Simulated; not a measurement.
Consider the substitution at a C–C bond: `CCC(C)Br` + NH₃ → `CCN` + `CCBr`.

Isolated molecules relaxed with PBE0-D4/def2-TZVP; ΔE leaves out vibrations. CBS: MP2 limit from def2 TZ/QZ plus the TZ coupled-cluster correction, frozen cores. This one scheme is used for every species. DFT in def2-TZVPP. B3LYP here is the variant with VWN-RPA as its local correlation; programs differ in this. For Br outer-core shells are correlated without core-valence functions, which leaves a few kJ/mol of doubt a bond. Scalar relativity is left out up to krypton. One conformer a species, not always the lowest.

`CCC(C)Br`:

Z-matrix (Å, degrees):
```
C
C 1 1.516
H 1 1.093 2 111.1
H 1 1.092 2 110.8 3 119.8
H 1 1.091 2 111.1 3 -120.1
C 2 1.514 1 114.9 3 57.3
H 2 1.098 1 109.5 3 -62.1
H 2 1.095 1 110.6 3 -179.0
Br 6 1.972 2 110.1 1 63.7
C 6 1.509 2 113.4 1 -174.3
H 6 1.091 2 110.3 1 -49.3
H 10 1.095 6 109.3 2 60.6
H 10 1.092 6 110.9 2 -58.6
H 10 1.090 6 111.6 2 -179.6
```

NH₃:

```xyz
4

N     0.157   -0.225    0.064
H     0.116    0.435    0.831
H     0.523    0.274   -0.738
H    -0.797   -0.483   -0.157
```

`CCN`:

Cartesian coordinates in Å:
```
C 0.797 -0.716 0.049
C -0.300 0.144 -0.561
N -1.012 1.009 0.365
H 1.286 -1.338 -0.707
H 0.391 -1.382 0.817
H 1.565 -0.095 0.519
H -1.038 -0.496 -1.055
H 0.123 0.775 -1.349
H -0.367 1.641 0.824
H -1.446 0.459 1.097
```

`CCBr`:

Cartesian coordinates in Å:
```
C 0.138 -0.043 -0.796
C -0.153 0.227 0.656
Br 0.007 -1.392 1.732
H 0.038 0.887 -1.365
H -0.558 -0.774 -1.210
H 1.153 -0.419 -0.932
H -1.170 0.580 0.818
H 0.545 0.935 1.097
```

```tsv
level	ΔE (eV)
PBE-D4	0.44
B3LYP-D4	0.43
r2SCANh-D4	0.47
ωB97X-V	0.44
r2SCAN0	0.45
LC-ωPBE	0.40
HF/def2-SVP	0.25
MP2/def2-SVP	0.49
```

Question: What does CCSD(T)/CBS give? (Estimate.)

Answer: the program gave: +0.53 eV. The listed levels differ from it by -0.09, -0.10, -0.06, -0.09, -0.08, -0.13, -0.28, -0.04 eV.

Question: What do rigid-rotor, harmonic-oscillator terms from PBE0-D4/def2-TZVP frequencies (298.15 K, 1 bar) make of the CCSD(T)/CBS value? (An estimate is asked.)

Answer: the program gave: ΔZPE = +0.05 eV, ΔH = +0.55 eV, ΔS = 21 J/(mol·K), ΔG = +0.49 eV.

Largest T1 diagnostic among the species: 0.008.

At CCSD(T), def2-SVP lies −0.10 eV from the extrapolated value and def2-TZVPP −0.03 eV. The D4 term adds +0.10 eV with B3LYP and +0.06 eV with PBE0; it sums over pairs of atoms, weighted by their polarisabilities, and B3LYP, whose exchange is more repulsive, gets the larger term.

CCSD(T)/CBS has its own doubt, a few kJ/mol and more with outer-core shells, so smaller differences from it don't rank the levels.

Wall-clock times of runs on species here (4 to 14 atoms): CCSD(T)/def2-SVP single point (4 runs), 0.51 to 5.5 s each on 2 threads, plus one NVIDIA H100 GPU for one of the runs; B3LYP-D4/def2-TZVPP single point (4 runs), 0.83 to 7 s each on 2 threads, plus one NVIDIA H100 GPU for one of the runs; wB97X-V/def2-TZVPP single point (4 runs), 1.9 to 9 s each on 2 threads, plus one NVIDIA H100 GPU for one of the runs; PBE0-D4/def2-TZVP vibrational analysis (4 runs), 7.5 s to 2.5 min each on 2 threads, plus one NVIDIA H100 GPU for one of the runs. The processor was AMD EPYC 7R13 (where recorded). Some hosts and some GPUs were shared, so the times are rough. The program was a development build.
